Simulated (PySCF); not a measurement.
Order these species by their calculated properties.

All species are isolated and taken at one optimised geometry, non-relativistic unless stated. Electronic properties by PySCF.

The conformers computed, where there is a choice (atom-mapped SMILES and torsion angles):
- `[SiH3:1][SiH2:2][CH:3]1[CH2:4][CH2:5]1`: Si1–Si2–C3–C4 -89°
- `[CH2:1]=[CH:2][C@@H:3]([CH2:4][SiH3:5])[C:6]([F:7])([F:8])[F:9]`: C1–C2–C3–C4 118°, C2–C3–C4–Si5 -177°, C2–C3–C6–F7 51°
- `[CH3:1]/[CH:2]=[P:3]\[c:4]1[cH:5][cH:6][cH:7][cH:8][cH:9]1`: C2–P3–C4–C5 -70°
- `[CH3:1][c:2]1[cH:3][cH:4][cH:5][c:6]([C:7](=[O:8])[F:9])[c:10]1[CH3:11]`: C5–C6–C7–O8 -177°
- `[CH3:1][SiH2:2]/[CH:3]=[CH:4]/[SiH3:5]`: C1–Si2–C3–C4 -114°
- `[CH3:1][CH2:2][CH2:3][S:4][SiH:5]1[CH2:6][CH2:7][CH2:8]1`: C1–C2–C3–S4 61°, C2–C3–S4–Si5 66°, C3–S4–Si5–C6 52°
- `[CH3:1][N:2]([CH3:3])[SiH2:4][N-:5][SiH3:6]`: C1–N2–Si4–N5 -67°, N2–Si4–N5–Si6 180°
- `[CH3:1][CH2:2][P:3]([NH:4][CH3:5])[C:6]([CH3:7])=[O:8]`: C1–C2–P3–N4 174°, C2–P3–N4–C5 159°, C2–P3–C6–C7 -98°

The conformers of `C=NC1=CSCS(=O)(=O)C1` and `FC(F)(F)[C@@H]1CCC[SiH2]1` aren't listed.

(1) Rank by HOMO–LUMO gap, highest first (PBE0/pcSseg-1 at GFN2-xTB geometries).
A. `[SiH3][SiH2]C1CC1`
B. `CC1=C(C)C(C(=O)F)=CC=C1`
C. `C=C[C@@H](C[SiH3])C(F)(F)F`
D. `C/C=P\c1ccccc1`
E. `C=NC1=CSCS(=O)(=O)C1`
F. `C[SiH2]/C=C/[SiH3]`

(2) By how much do the two ends of that ranking differ?

(3) Rank by smallest rotational constant, lowest first (GFN2-xTB).
A. `CC1=C(C)C(C(=O)F)=CC=C1`
B. `CCCS[SiH]1CCC1`
C. `c1c(cccc1)/P=C\C`
D. `CN(C)[SiH2][N-][SiH3]`

(4) Give the two extremes of that set in cm⁻¹.

(5) Rank by dipole moment, lowest first (PBE0/pcSseg-1 at GFN2-xTB geometries).
A. `C([SiH3])[C@H](C=C)C(F)(F)F`
B. `C[SiH2]/C=C/[SiH3]`
C. `CCP(NC)C(C)=O`
D. `[SiH2](C1CC1)[SiH3]`
E. `C/C=P\c1ccccc1`
F. `CCCS[SiH]1CCC1`
G. `Cc1cccc(C(=O)F)c1C`

(6) Rank by HOMO energy, lowest first (PBE0/pcSseg-1 at GFN2-xTB geometries).
A. `C=NC1=CSCS(=O)(=O)C1`
B. `FC(F)(F)[C@@H]1CCC[SiH2]1`
C. `C[SiH2]/C=C/[SiH3]`
D. `C=C[C@@H](C[SiH3])C(F)(F)F`

(7) Give the two extremes of that set in hartree.

Results:

(1) A (8.18 eV), C (7.86 eV), F (7.14 eV), B (5.60 eV), D (5.49 eV), E (5.21 eV).

(2) By 2.97 eV, between `[SiH3][SiH2]C1CC1` and `C=NC1=CSCS(=O)(=O)C1`.

(3) A (0.619 GHz), B (0.693 GHz), C (0.846 GHz), D (1.012 GHz).

(4) `Cc1cccc(C(=O)F)c1C`: 0.0207 cm⁻¹; `CN(C)[SiH2][N-][SiH3]`: 0.0338 cm⁻¹.

(5) B (0.60 D), D (0.84 D), C (1.38 D), F (1.68 D), E (1.88 D), A (2.28 D), G (4.11 D).

(6) B (-8.69 eV), D (-7.98 eV), C (-7.88 eV), A (-6.97 eV).

(7) `FC(F)(F)[C@@H]1CCC[SiH2]1`: -0.319 Eh; `C=NC1=CSCS(=O)(=O)C1`: -0.256 Eh.

Run times: 10 timed runs behind this (PBE0/pcSseg-1 NMR shielding; inputs of 15 to 22 atoms) needed 13 to 91 s of wall time each (median 43 s), on one thread of various Arm Neoverse and Intel Xeon processors (where recorded). Some hosts were shared with other jobs, which can slow a run.
